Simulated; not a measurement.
## A family of molecules: the HOMO–LUMO gap

Gas-phase molecules, one atom swapped for its congeners: C3H9B `BC(C)C`; C3H9Ga `C[CH](C)[GaH2]`; C3H9In `C[CH](C)[InH2]`. The Al member is missing. All are singlets with charge 0.

Shapes, held fixed at every level: PBE0-D4/def2-TZVP. Programs: an electronic-structure code. Values in eV.

(1) How should the HOMO–LUMO gap change along the series?

Results:

(1) At wB97M-V/def2-TZVPP the HOMO–LUMO gap falls at every step, from 11.32 to 8.74 eV. Every level shows the same order. For atoms past krypton def2 sets carry core potentials with scalar relativity. Relativity is left out for Ga. Orbital gaps aren't excitation energies, and the LUMO depends on the basis.

| level | C3H9B | C3H9Ga | C3H9In |
| --- | --- | --- | --- |
| PBE-D4/def2-TZVPP | 4.80 | 3.76 | 3.38 |
| r2SCAN-D4/def2-TZVPP | 5.49 | 4.27 | 3.86 |
| B3LYP-D4/def2-TZVPP | 6.73 | 5.26 | 4.74 |
| PBE0-D4/def2-TZVPP | 7.15 | 5.73 | 5.19 |
| wB97X-V/def2-TZVPP | 11.75 | 9.94 | 9.17 |
| wB97M-V/def2-TZVPP | 11.32 | 9.55 | 8.74 |

Cost: 18 timed runs behind this (inputs of 13 atoms) took 2.5 to 24 s of wall time each (median 8.5 s), on 2 to 4 threads of Arm Neoverse V2 (where recorded). Some hosts were shared, so the times are rough. The program was a development build.
